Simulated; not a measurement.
## Strength of the Ag–Ag bond: Ag2 → 2 Ag

Species: Ag2, singlet; Ag atom, doublet. 

Shapes, held fixed at every level: PBE0-D4/def2-TZVP. Programs: an electronic-structure code. The zero-point and thermal change to 298 K, harmonic and unscaled (PBE0-D4/def2-TZVP), is +1.1 kJ/mol.

Question: Estimate ΔH(298 K) of this reaction.

Answer: The highest level, CCSD(T)/def2-TZVPP, gives ΔH(298 K) = +150.9 kJ/mol; the levels span +36.3 to +220.3. The column of differences is taken from that level and isn't an error. Hartree–Fock misses the correlation of the pair that is broken and comes out low. No measured value is set beside it here. Open shells run unrestricted unless RO is named. For atoms past krypton def2 sets carry core potentials with scalar relativity. Correlated rows may include outer-core shells of Ag, which these sets cover unevenly. Core time is wall time times threads, on shared x86 and Arm servers, and rough.

| level | kind | ΔH(298 K) (kJ/mol) | less CCSD(T)/def2-TZVPP | core time (sum over the molecules) |
| --- | --- | --- | --- | --- |
| HF/def2-SVP | Hartree–Fock | +36.3 | -114.6 | – |
| SPW92/def2-TZVPP | LDA | +220.3 | +69.4 | 1.1 s |
| BHLYP-D4/def2-TZVPP | global hybrid | +136.4 | -14.5 | 2.2 s |
| wB97M-V/def2-TZVPP | range-separated hybrid | +164.5 | +13.6 | 7.7 s |
| MP2/def2-SVP | perturbation theory | +159.8 | +8.9 | – |
| CCSD(T)/def2-SVP | coupled cluster or CI | +157.6 | +6.7 | 4 s |
| CCSD(T)/def2-TZVPP | coupled cluster or CI | +150.9 | 0.0 | 13 s |

Timing: 12 timed runs behind this (inputs of 2 to 7 atoms) took 0.55 to 12 s of wall time each (median 2.9 s), on 2 threads of AMD EPYC 7R13 (where recorded). For example: BHLYP-D4/def2-TZVPP single point (2 runs, 2 atoms), 1 to 1.1 s each; wB97M-V/def2-TZVPP single point (2 runs, 2 to 7 atoms), 3.9 to 12 s each. This isn't a like-for-like benchmark. Some hosts were shared, so the times are rough. The program was a development build.
